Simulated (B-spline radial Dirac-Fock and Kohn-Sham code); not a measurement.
# Binding energies of Cm⁺ in different valence configurations

Calculated with a B-spline atomic structure program, using Dirac-Fock energy differences between relaxed states, corrected for Breit and QED terms. Electron correlation is not included.

Reference: the tabulated ground configuration [Rn] 5f7 7s2, with 2p3/2 18987.2 eV, 3p1/2 5964.3 eV, 4d3/2 941.8 eV, 4d5/2 888.3 eV, 5d5/2 135.9 eV, 6p1/2 47.94 eV, Kα1 109259.8 eV, Kβ1 123382.7 eV, Lα1 14957.7 eV, Lβ2 18099.0 eV.

Shifts from the reference in eV. A negative average energy means that the model, which has no correlation or term splitting, puts that configuration lower.

```tsv
configuration	average energy	2p3/2	3p1/2	4d3/2	4d5/2	5d5/2	6p1/2	Kα1	Kβ1	Lα1	Lβ2
[Rn] 5f8 7s1	-0.42	-7.57	-7.91	-7.85	-7.85	-6.91	-4.89	+0.43	+0.79	+0.33	+0.28
[Rn] 5f6 7s2 7p1	+8.98	+9.56	+9.95	+9.84	+9.84	+8.61	+6.30	-0.51	-0.93	-0.37	-0.28
[Rn] 5f6 6d1 7s2	+5.35	+6.11	+6.52	+6.47	+6.46	+5.27	+3.35	-0.40	-0.85	-0.41	-0.36
[Rn] 5f7 7s1 7p1	+3.50	+1.39	+1.39	+1.39	+1.39	+1.38	+1.36	-0.01	-0.01	0.00	0.00
```
